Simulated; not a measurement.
InH2(NCO) (CH₂InNO). Total charge 0; singlet. Geometry PBE0-D4/def2-SVP.

Cartesian coordinates in Å:
```
In 0.8215 -0.9524 -0.6203
H 2.4746 -0.7021 -0.2590
H -0.0647 -2.0742 -1.5592
N -0.3902 0.4196 0.2951
C -1.0809 1.2493 0.8161
O -1.7603 2.0598 1.3273
```

In the def2 sets In takes a core potential, while STO-3G treats all electrons; there is no spin–orbit coupling.

Estimate the orbital energies around the gap (eV) with HF/STO-3G, HF/def2-TZVP, PBE-D4/def2-SVP, r2SCAN-D4/def2-TZVP, CAM-B3LYP-D4/def2-TZVP.


| orbital | HF/STO-3G | HF/def2-TZVP | PBE-D4/def2-SVP | r2SCAN-D4/def2-TZVP | CAM-B3LYP-D4/def2-TZVP |
| --- | --- | --- | --- | --- | --- |
| HOMO−9 | -15.84 | -28.76 | -19.47 | -20.09 | -23.55 |
| HOMO−8 | -15.78 | -28.68 | -19.41 | -20.00 | -23.47 |
| HOMO−7 | -15.00 | -19.49 | -12.59 | -13.25 | -16.14 |
| HOMO−6 | -14.03 | -18.15 | -11.17 | -12.00 | -14.95 |
| HOMO−5 | -13.94 | -16.67 | -10.43 | -10.95 | -13.90 |
| HOMO−4 | -13.66 | -16.62 | -10.40 | -10.93 | -13.89 |
| HOMO−3 | -10.78 | -14.03 | -9.23 | -9.73 | -12.22 |
| HOMO−2 | -10.05 | -12.45 | -7.99 | -8.41 | -10.77 |
| HOMO−1 | -7.11 | -11.35 | -6.59 | -7.01 | -9.43 |
| HOMO | -6.93 | -11.00 | -6.29 | -6.72 | -9.14 |
| LUMO | 5.13 | 0.25 | -2.76 | -2.56 | -1.37 |
| LUMO+1 | 9.65 | 1.69 | -1.18 | -1.11 | 0.37 |
| LUMO+2 | 11.36 | 2.51 | -0.20 | 0.05 | 0.81 |
| LUMO+3 | 11.68 | 2.76 | 1.13 | 1.26 | 1.76 |
| LUMO+4 | 12.13 | 3.56 | 1.56 | 1.60 | 2.34 |
| LUMO+5 | 17.56 | 4.49 | 2.17 | 2.22 | 2.82 |

Cost: 5 timed runs behind this (inputs of 6 atoms) needed 0.25 to 2 s of wall time each (median 0.7 s), on 4 threads of Arm Neoverse V1. For example: PBE-D4/def2-SVP single point, 0.55 s; CAM-B3LYP-D4/def2-TZVP single point, 1.6 s; r2SCAN-D4/def2-TZVP single point, 2 s. Launch command: `dft run in.yaml --threads 4 --pin off --events-out ev --progress --plain --max-ram 3916MiB`. Each time covers all that its run computed. The hosts were shared with other jobs. The program was a development build.
